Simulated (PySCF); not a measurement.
PySCF input (M06-2X/def2-TZVPD):

```python
from pyscf import gto, scf, dft

mol = gto.M(
    atom='''
    F    -0.00000000   -0.00000000   -1.85692335
    S     0.00000000    0.00000000    0.00000000
    F     0.00000000    0.00000000    1.85692335
    ''',
    basis='def2-tzvpd',
    charge=-1,
    spin=1,
    symmetry='D2h',
    verbose=4,
)

mf = dft.UKS(mol, xc='m062x').density_fit(auxbasis='def2-universal-jkfit')
mf.grids.level = 4
mf.conv_tol = 1e-9
mf.max_cycle = 100
mf.max_memory = 1500
mf.kernel()
if not mf.converged:
    mf = mf.newton()
    mf.kernel(mf.make_rdm1())
mf.analyze()
```

End of the output:

```
Extra cycle  E= -597.89083003708  delta_E= -9.32e-12  |g|= 3.47e-06  |ddm|= 6.07e-06
converged SCF energy = -597.89083003708  <S^2> = 0.7547526  2S+1 = 2.004747
**** SCF Summaries ****
Total Energy =                        -597.890830037080150
Nuclear Repulsion Energy =              93.614372282636225
One-electron Energy =                -1024.283929082923123
Two-electron Energy =                  332.778726763206862
Two-electron Coulomb Energy =          379.480035769790732
DFT Exchange-Correlation Energy =      -46.701309006583891
HOMO-LUMO gap [eV] =                     4.660671830645443
Wave-function symmetry = B3u
alpha occupancy for each irrep:     Ag  B1g  B2g  B3g   Au  B1u  B2u  B3u
                                     6    0    1    1    0    4    3    3
beta  occupancy for each irrep:     Ag  B1g  B2g  B3g   Au  B1u  B2u  B3u
                                     6    0    1    1    0    4    3    2
**** MO energy ****
alpha MO #1 (Ag #1), energy= -89.7666296695967 occ= 1
alpha MO #2 (Ag #2), energy= -24.9774615072379 occ= 1
alpha MO #3 (B1u #1), energy= -24.9774606956965 occ= 1
alpha MO #4 (Ag #3), energy= -8.1094561451418 occ= 1
alpha MO #5 (B3u #1), energy= -6.03640120399414 occ= 1
alpha MO #6 (B1u #2), energy= -6.03049192311056 occ= 1
alpha MO #7 (B2u #1), energy= -6.02012038639881 occ= 1
alpha MO #8 (Ag #4), energy= -1.04671512924035 occ= 1
alpha MO #9 (B1u #3), energy= -1.04138302502989 occ= 1
alpha MO #10 (Ag #5), energy= -0.577665202470499 occ= 1
alpha MO #11 (B1u #4), energy= -0.344152809644061 occ= 1
alpha MO #12 (B3u #2), energy= -0.288211293681277 occ= 1
alpha MO #13 (B2u #2), energy= -0.276733723909858 occ= 1
alpha MO #14 (B2g #1), energy= -0.26730909610357 occ= 1
alpha MO #15 (B3g #1), energy= -0.260036748568188 occ= 1
alpha MO #16 (Ag #6), energy= -0.192963169720208 occ= 1
alpha MO #17 (B3u #3), energy= -0.126197964657582 occ= 1
alpha MO #18 (B2u #3), energy= -0.0942400803376255 occ= 1
alpha MO #19 (B1u #5), energy= 0.162406993419733 occ= 0
alpha MO #20 (B3u #4), energy= 0.173176043343064 occ= 0
alpha MO #21 (Ag #7), energy= 0.173318680994683 occ= 0
alpha MO #22 (B2u #4), energy= 0.176688506860215 occ= 0
alpha MO #23 (B2g #2), energy= 0.256171183441349 occ= 0
alpha MO #24 (B3g #2), energy= 0.25731491359337 occ= 0
alpha MO #25 (Ag #8), energy= 0.271255702047739 occ= 0
alpha MO #26 (B1u #6), energy= 0.276710102582154 occ= 0
alpha MO #27 (B1u #7), energy= 0.291257828349656 occ= 0
alpha MO #28 (B3u #5), energy= 0.330000876449217 occ= 0
alpha MO #29 (B2u #5), energy= 0.33168124841079 occ= 0
alpha MO #30 (B1g #1), energy= 0.344729100669392 occ= 0
alpha MO #31 (Ag #9), energy= 0.345313311850489 occ= 0
alpha MO #32 (Ag #10), energy= 0.440632181930241 occ= 0
alpha MO #33 (B1u #8), energy= 0.466344699855224 occ= 0
alpha MO #34 (B2g #3), energy= 0.467718871284271 occ= 0
alpha MO #35 (B3g #3), energy= 0.472300071297735 occ= 0
alpha MO #36 (Ag #11), energy= 0.53000895065265 occ= 0
alpha MO #37 (B3u #6), energy= 0.587026310057047 occ= 0
alpha MO #38 (B2u #6), energy= 0.599882223406176 occ= 0
alpha MO #39 (B1u #9), energy= 0.679430220944149 occ= 0
alpha MO #40 (Au #1), energy= 0.704136939192744 occ= 0
alpha MO #41 (B1u #10), energy= 0.704519924645365 occ= 0
alpha MO #42 (Ag #12), energy= 0.712513984838901 occ= 0
alpha MO #43 (B1g #2), energy= 0.713049826703909 occ= 0
alpha MO #44 (B2g #4), energy= 0.713453886963045 occ= 0
alpha MO #45 (B3g #4), energy= 0.723069107510005 occ= 0
alpha MO #46 (Ag #13), energy= 0.747156585051245 occ= 0
alpha MO #47 (B1g #3), energy= 0.809673010158507 occ= 0
alpha MO #48 (Ag #14), energy= 0.809681824623269 occ= 0
alpha MO #49 (B2g #5), energy= 0.88931802088902 occ= 0
alpha MO #50 (B3g #5), energy= 0.89331874048133 occ= 0
alpha MO #51 (B3u #7), energy= 0.898894623077481 occ= 0
alpha MO #52 (B2u #7), energy= 0.901382122343101 occ= 0
alpha MO #53 (Ag #15), energy= 0.953118157087893 occ= 0
alpha MO #54 (B1u #11), energy= 0.957516145037122 occ= 0
alpha MO #55 (B3u #8), energy= 1.02965874961579 occ= 0
alpha MO #56 (B2u #8), energy= 1.03612740738616 occ= 0
alpha MO #57 (Ag #16), energy= 1.1611591371153 occ= 0
alpha MO #58 (B1u #12), energy= 1.25929413150201 occ= 0
alpha MO #59 (B2g #6), energy= 1.27215646223305 occ= 0
alpha MO #60 (B3g #6), energy= 1.2797894040234 occ= 0
alpha MO #61 (Ag #17), energy= 1.29472145087787 occ= 0
alpha MO #62 (Ag #18), energy= 1.51846588924435 occ= 0
alpha MO #63 (B1u #13), energy= 1.59146499871992 occ= 0
alpha MO #64 (B1g #4), energy= 1.8070717943164 occ= 0
alpha MO #65 (Ag #19), energy= 1.80736165351453 occ= 0
alpha MO #66 (B3u #9), energy= 1.87311869836546 occ= 0
alpha MO #67 (B2u #9), energy= 1.87379595536453 occ= 0
alpha MO #68 (B1u #14), energy= 1.92827149383324 occ= 0
alpha MO #69 (Au #2), energy= 1.92957388944419 occ= 0
alpha MO #70 (B3u #10), energy= 1.97353364785873 occ= 0
alpha MO #71 (B2u #10), energy= 1.9909299496231 occ= 0
alpha MO #72 (B2g #7), energy= 1.99987061963534 occ= 0
alpha MO #73 (B3g #7), energy= 2.02526650744485 occ= 0
alpha MO #74 (B3u #11), energy= 2.0348914532757 occ= 0
alpha MO #75 (B2u #11), energy= 2.0723349764505 occ= 0
alpha MO #76 (B1u #15), energy= 2.09090185434522 occ= 0
alpha MO #77 (Ag #20), energy= 2.35457854903319 occ= 0
alpha MO #78 (B1u #16), energy= 2.37544524705892 occ= 0
alpha MO #79 (Au #3), energy= 2.53005165838768 occ= 0
alpha MO #80 (B1u #17), energy= 2.53006250600187 occ= 0
alpha MO #81 (Ag #21), energy= 2.56923617478035 occ= 0
alpha MO #82 (B1g #5), energy= 2.56926349464107 occ= 0
alpha MO #83 (B2g #8), energy= 2.61216450442855 occ= 0
alpha MO #84 (B3g #8), energy= 2.61809900113626 occ= 0
alpha MO #85 (B3u #12), energy= 2.80310388287312 occ= 0
alpha MO #86 (B2u #12), energy= 2.81379737648469 occ= 0
alpha MO #87 (Ag #22), energy= 3.18058195794439 occ= 0
alpha MO #88 (B1u #18), energy= 3.34691749316668 occ= 0
alpha MO #89 (B3u #13), energy= 3.65864349811709 occ= 0
alpha MO #90 (B2u #13), energy= 3.66570057123823 occ= 0
alpha MO #91 (B2g #9), energy= 3.71983437530951 occ= 0
alpha MO #92 (B3g #9), energy= 3.72604086510978 occ= 0
alpha MO #93 (Ag #23), energy= 3.88320516777262 occ= 0
alpha MO #94 (B1u #19), energy= 4.15333249619493 occ= 0
alpha MO #95 (Ag #24), energy= 4.32560776199929 occ= 0
alpha MO #96 (B1u #20), energy= 4.69897989340157 occ= 0
alpha MO #97 (B1g #6), energy= 7.17439826026446 occ= 0
alpha MO #98 (Ag #25), energy= 7.17446150259082 occ= 0
alpha MO #99 (Au #4), energy= 7.17894526959524 occ= 0
alpha MO #100 (B1u #21), energy= 7.17906796998903 occ= 0
alpha MO #101 (B2g #10), energy= 7.18591948182048 occ= 0
alpha MO #102 (B3g #10), energy= 7.18592613791277 occ= 0
[...]
```
